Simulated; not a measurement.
Values are calculated unless marked as measured or tabulated.
Exchange energies: the exact (Fock) value of the Kohn-Sham orbitals and density-functional approximations, in hartree. Species: Pb4+ [Xe] 4f14 5d10; Lr3+ [Rn] 5f14; Yb [Xe] 4f14 6s2; Cr21+ [He] 2s1; As4+ [Ar] 3d10 4s1. Code: a radial shooting solver on a logarithmic mesh with Libxc functionals. Model: non-relativistic Kohn-Sham, PBE, spin-polarised, spherical densities, point nucleus. Every spin shell is full or empty, so the densities are truly spherical. Functionals are evaluated on that one density, not self-consistently.

| functional | Pb4+ | Lr3+ | Yb | Cr21+ | As4+ |
|---|---|---|---|---|---|
| exact | -358.191 | -519.344 | -275.800 | -16.9424 | -80.1904 |
| LDA | -344.59 | -501.89 | -265.34 | -14.709 | -75.612 |
| B88 | -358.31 | -519.74 | -276.76 | -16.875 | -80.312 |
| PBEsol | -351.71 | -511.06 | -271.30 | -15.992 | -78.158 |
| PW86 | -356.64 | -517.01 | -275.67 | -16.996 | -80.321 |
| WC | -355.86 | -516.57 | -274.73 | -16.374 | -79.432 |
| B86b | -358.07 | -519.35 | -276.61 | -16.860 | -80.313 |
| TPSS | -356.55 | -516.94 | -275.45 | -17.000 | -80.207 |
| MS2 | -355.71 | -515.92 | -274.70 | -16.999 | -79.916 |
| MVS | -358.45 | -519.59 | -276.49 | -16.870 | -80.254 |

Run times: 5 timed runs behind this needed 0.1 to 0.44 s of wall time each (median 0.32 s), on one thread (processor not recorded).
